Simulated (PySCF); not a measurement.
**Computed structure and properties of [Eu(MeCN)]2+**

System: [Eu(MeCN)]2+ (singlet in the valence; each metal's 4f electrons, 7 of them, lie in its core potential, out of spins and levels); start: template (C3v). Method: PySCF 2.14.0, RKS PBE0, Eu lcecp-0-SVP with ECP53, N def2-SVP, C def2-SVP, H def2-SVP; non-relativistic Hamiltonian with scalar-relativistic core potentials where named; density fitting; no spin-orbit coupling.

Input of the relaxation:

```python
mol = gto.M(atom='''
Eu     0.00001     0.00000    -0.85258
N     -0.00003    -0.00000     1.85242
C     -0.00005    -0.00000     3.01242
C     -0.00007    -0.00000     4.47242
H     -1.02775     0.00001     4.83570
H      0.51376    -0.89000     4.83572
H      0.51377     0.88999     4.83572''',
    basis={'Eu': 'lcecp-0-SVP', 'N': 'def2-SVP', 'C': 'def2-SVP', 'H': 'def2-SVP'},
    ecp={'Eu': 'lcecp-0-SVP'},
    charge=2, spin=0)
mf = dft.RKS(mol, xc='PBE0')
mf.grids.atom_grid = (50, 194)  # f atoms: unpruned, at least (60, 302)
mf = mf.density_fit()  # fitting sets: Eu AutoAux, N def2-universal-JKFIT, C def2-universal-JKFIT, H def2-universal-JKFIT
mf.conv_tol = 1e-08; mf.max_cycle = 55
mf.kernel(dm0)  # dm0: converged density of the start geometry
# quasi-Newton relaxation in Cartesian coordinates to a largest gradient under 0.00045 Eh/bohr, steps kept in the point group
```

Run from Python with OMP_NUM_THREADS=2; the lines above give its settings. Where DIIS fails, smearing, a level shift and second-order steps follow.
It took 16 s on 2 threads of Intel(R) Xeon(R) Platinum 8488C (Sapphire Rapids), with other jobs on the host, from the converged density of the start.

Course of the relaxation:

| step | energy above end (eV) | largest force component within the symmetry (eV/Å) |
| --- | --- | --- |
| 0 | 0.1881 | 1.145 |
| 1 | 0.1047 | 0.949 |
| 2 | 0.0115 | 0.927 |
| 3 | 0.0019 | 0.603 |
| 4 | 0.0001 | 0.115 |
| 5 | 0.0000 | 0.015 |
| 6 | 0.0000 | 0.003 |

Relaxed geometry (C3v):

```xyz
7

Eu    0.0000    0.0000   -0.6212
N     0.0000    0.0000    1.8245
C    -0.0001    0.0000    2.9878
C    -0.0001    0.0000    4.4227
H    -1.0390    0.0000    4.7927
H     0.5194   -0.8998    4.7927
H     0.5194    0.8998    4.7927
```

```tsv
contact	Å
Eu1–N2 (MeCN)	2.446
```

On the finer grid (75, 302):

```json
{
  "HOMO": "not given (4f levels lie in the core)",
  "LUMO": "not given (4f levels lie in the core)",
  "Dipole about the centre of mass": "2.06 D",
  "Set of Mulliken populations of Eu1 outside the core potential": "s 2.06, p 6.04, d 0.18, f 0.01",
  "D3(BJ) dispersion energy (not in the energies)": "-0.109 eV"
}
```

```csv
atom,Mulliken (e),Löwdin (e),spin (e)
Eu1,1.72,1.62,0.00
N2,-0.27,-0.16,0.00
C3,0.04,0.24,0.00
C4,-0.02,-0.05,0.00
H5,0.17,0.12,0.00
H6,0.17,0.12,0.00
H7,0.17,0.12,0.00
```

The 4f levels lie in the core potential and are missing. Their spin isn't counted.

A rough frequency check found all modes real, so this is a minimum.

Taking off one MeCN (charge 0, singlet; the rest: singlet) in vacuum, both parts rigid, costs 3.12 eV; the small basis without counterpoise inflates it. Parting with an electron moved from the ligand to the metal can be far cheaper, even downhill.

Rigid scan of MeCN along the line from its metal:

```
distance to N2 (Å)  energy (eV)
              2.15        0.499
              2.25        0.192
              2.35        0.042
              2.45        0.000
              2.55        0.032
              2.65        0.112
              2.85        0.349
```

One start shape was tried, so this needn't be the lowest isomer.

An lcecp potential fixes the number of 4f electrons, so in runs with it no electron can move into or out of that shell.
